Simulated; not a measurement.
Geometry optimisation, RKS PBE-D4/def2-SVP.

Input file:

```yaml
crystal:
  periodic: [false, false, false]
  atoms:
    - { symbol: B, position_ang: [0.67315, -0.25495, 1.27098] }
    - { symbol: C, position_ang: [-0.44595, -0.27555, 0.43847] }
    - { symbol: F, position_ang: [-1.72887, -0.69685, 0.63925] }
    - { symbol: B, position_ang: [-0.17851, 0.2908, -0.98052] }
    - { symbol: F, position_ang: [1.01346, 0.73398, -1.34364] }
    - { symbol: H, position_ang: [1.70436, -0.13653, 1.75088] }
    - { symbol: H, position_ang: [-1.03764, 0.33911, -1.77542] }
basis:
  gaussian: { orbitals: def2-SVP }
hamiltonian:
  xc: pbe
  dispersion: d4
relax:
  f_tol: 0.02
  max_steps: 50
```

Launched with:

```bash
$ dft run input.yaml --threads 1 --pin off --max-ram 2048MiB --backend cpu --events-out ev --progress --plain --runs-dir out
```

Question: Where does it end, and by what steps?

Answer: It converged. After 6 steps the energy has fallen by 0.109 eV; F5 moved furthest, 0.12 Å.

```json
{"step": "0", "energy less start (eV)": "0.0000", "largest force component (eV/Å)": "1.334", "accepted": "yes"}
{"step": "1", "energy less start (eV)": "-0.0881", "largest force component (eV/Å)": "0.638", "accepted": "yes"}
{"step": "2", "energy less start (eV)": "-0.1031", "largest force component (eV/Å)": "0.133", "accepted": "yes"}
{"step": "3", "energy less start (eV)": "-0.1048", "largest force component (eV/Å)": "0.151", "accepted": "yes"}
{"step": "4", "energy less start (eV)": "-0.1032", "largest force component (eV/Å)": "0.323", "accepted": "no"}
{"step": "5", "energy less start (eV)": "-0.1086", "largest force component (eV/Å)": "0.053", "accepted": "yes"}
{"step": "6", "energy less start (eV)": "-0.1094", "largest force component (eV/Å)": "0.012", "accepted": "yes"}
```

```xyz
7
Properties=species:S:1:pos:R:3
B 0.659 -0.239 1.211
C -0.522 -0.298 0.448
F -1.782 -0.717 0.665
B -0.161 0.282 -0.943
F 1.078 0.722 -1.238
H 1.756 -0.095 1.660
H -1.028 0.344 -1.802
```

Time of the run: 16 s on 1 thread of Intel(R) Xeon(R) Platinum 8259CL CPU @ 2.50GHz (Skylake/Cascade Lake) (shared host), peak memory 0.17 GiB.
